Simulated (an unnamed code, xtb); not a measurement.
Cl2H2Si2: which of two structures lies lower

Structure a is `Cl[Si][SiH2]Cl`, a singlet and structure b is a singlet given by its coordinates. Both are isolated molecules in the gas phase, relaxed with B3LYP-D3(BJ)/def2-SVP; the shapes shown needn't be the lowest conformers.

a (Å):

```xyz
6

Cl    1.0990   -2.4631    0.3695
Cl    0.6963    0.7012   -1.5758
Si   -0.3895    0.5416    0.2861
Si    1.7224   -0.4745    0.7812
H    -1.6387   -0.2193    0.0055
H    -0.7292    1.9372    0.6878
```

b (Å):

```yaml
atoms:
  - { symbol: Cl, position_ang: [-2.9122, 1.7891, -0.2757] }
  - { symbol: Cl, position_ang: [-0.3838, -1.7251, 0.0741] }
  - { symbol: Si, position_ang: [-1.2192, 1.5223, -1.4545] }
  - { symbol: Si, position_ang: [0.3182, 0.0696, -0.7092] }
  - { symbol: H, position_ang: [-0.6274, 2.8750, -1.7058] }
  - { symbol: H, position_ang: [1.3245, -0.2635, -1.7673] }
```

Close contacts (Å): Cl1–Si3 2.08, Cl2–Si4 2.08, Si3–Si4 2.24, Si3–H5 1.50, Si4–H6 1.50.

Energies in hartree; the thermal terms are from B3LYP-D3(BJ)/def2-SVP harmonic frequencies (ideal gas, rigid rotor, one conformer each, 298.15 K, 1 atm) and include the zero-point energy:

|  | a | b |
| --- | --- | --- |
| E, CCSD(T)/def2-TZVP | −1498.788016 | −1498.781367 |
| zero-point energy | 0.020208 | 0.019715 |
| H(298 K) − E | 0.027504 | 0.027008 |
| G(298 K) − E | −0.011811 | −0.011797 |

Task: Work out ΔE, ΔE₀, ΔH and ΔG for a → b in kJ/mol (1 Eh = 2625.50 kJ/mol) and the equilibrium ratio [b]/[a].

Result: 1. ΔE = −1498.781367 − (−1498.788016) = +0.006649 Eh = +17.46 kJ/mol.
2. ΔE₀ = ΔE + ΔZPE = +0.006649 + (−0.000493) Eh = +16.16 kJ/mol.
3. ΔH = ΔE + (−0.000496) Eh = +16.15 kJ/mol.
4. ΔG = ΔE + (+0.000014) Eh = +17.49 kJ/mol, so ΔS = (ΔH − ΔG)/T = −4.5 J/(mol K).
5. kT = 0.9442 mEh, so K = [b]/[a] = exp(−ΔG/kT) = exp(−7.06) ≈ 8.6 × 10^−4.

Structure a is favoured at this temperature. An error of 4 kJ/mol in ΔG would change K by a factor of 5. Mirror images and further conformers aren't counted.

Other levels gave ΔE = +28.3 (B3LYP-D3(BJ)/def2-SVP); +47.2 (HF/def2-TZVP); +22.2 (MP2/def2-TZVP) kJ/mol. The correlated steps freeze 20 core orbitals. Programs: unnamed code.
